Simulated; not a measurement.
Values are calculated unless marked as measured or tabulated.
Species: neutral nobelium. Configuration: [Rn] 5f14 7s2 (the NIST ground configuration). Code: a radial shooting solver on a logarithmic mesh with Libxc functionals. Model: non-relativistic Kohn-Sham, r2SCAN, spin-polarised, spherical densities, point nucleus; meta-GGA in the generalised Kohn-Sham scheme; relativity is left out, which matters for an element this heavy.

Radial electron density D(r) = 4 pi r^2 rho(r):

```
   r/bohr * D(r) (the largest magnitude, 193, reaches the edge; | marks zero)
0.0009489 | *
 0.001317 |   *
 0.001829 |     *
 0.002538 |          *
 0.003524 |                *
 0.004892 |                       *
 0.006791 |                               *
 0.009427 |                                    *
  0.01309 |                                    *
  0.01802 |                                  *
  0.02502 |                                      *
  0.03473 |                                                 *
  0.04821 |                                                      *
  0.06692 |                                                *
   0.0929 |                                                   *
    0.129 |                                                    *
    0.179 |                                      *
   0.2485 |                                         *
    0.345 |                             *
   0.4789 |              *
   0.6648 |               *
   0.9229 |        *
    1.281 |   *
    1.779 | *
    2.469 |*
    3.427 *
    4.758 *
    6.605 *
    9.169 *
    12.73 *
```

D(r) has 5 maxima, at r = 0.0112, 0.0456, 0.113, 0.259, 0.619 bohr, and minima at 0.0188, 0.0743, 0.194, 0.491 bohr, inside which lie 1.90, 11.41, 31.45, 62.02 electrons.

Time and hardware: the calculation behind this needed 0.24 s (wall time) on one thread (processor not recorded).
